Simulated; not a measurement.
Pb42+, 40 electrons, occupied as [Kr] 4d4 (the NIST ground configuration). Method: Dirac Kohn-Sham, PBE, spin-unpolarised, spherical densities, finite nucleus; open shells fill j = l - 1/2 first; Fermi nuclear charge, rms radius 5.5012 fm; computed with a radial shooting solver on a logarithmic mesh with Libxc functionals.

Unscreened Slater integrals over Kohn-Sham orbitals (cm^-1). Large and small components are both included. Empty in this configuration: 4d5/2.

integral,value
"F0(4d3/2,4d3/2)",546090
"F2(4d3/2,4d3/2)",277010
"F0(4d3/2,4p3/2)",536040
"F2(4d3/2,4p3/2)",272520
"G1(4d3/2,4p3/2)",330620
"G3(4d3/2,4p3/2)",213590
"F0(4d3/2,4p1/2)",554370
"G1(4d3/2,4p1/2)",355950
"F0(4d3/2,4s1/2)",551240
"G2(4d3/2,4s1/2)",272160
"F0(4d3/2,4d5/2)",540990
"F2(4d3/2,4d5/2)",274700
"G2(4d3/2,4d5/2)",272980
"G4(4d3/2,4d5/2)",186160
"F0(4p3/2,4p3/2)",528460
"F2(4p3/2,4p3/2)",274200
"F0(4p3/2,4p1/2)",545250
"G2(4p3/2,4p1/2)",273890
"F0(4p3/2,4s1/2)",542420
"G1(4p3/2,4s1/2)",361410
"F0(4p3/2,4d5/2)",531380
"F2(4p3/2,4d5/2)",271160
"G1(4p3/2,4d5/2)",333280
"G3(4p3/2,4d5/2)",214650
"F0(4p1/2,4p1/2)",564740
"F0(4p1/2,4s1/2)",561240
"G1(4p1/2,4s1/2)",374080
"F0(4p1/2,4d5/2)",549020
"G3(4p1/2,4d5/2)",223600
"F0(4s1/2,4s1/2)",558260
"F0(4s1/2,4d5/2)",546060
"G2(4s1/2,4d5/2)",271010
"F0(4d5/2,4d5/2)",536100
"F2(4d5/2,4d5/2)",272770
"F4(4d5/2,4d5/2)",185950

The calculation behind this needed 0.13 s (wall time) on one thread (processor not recorded).
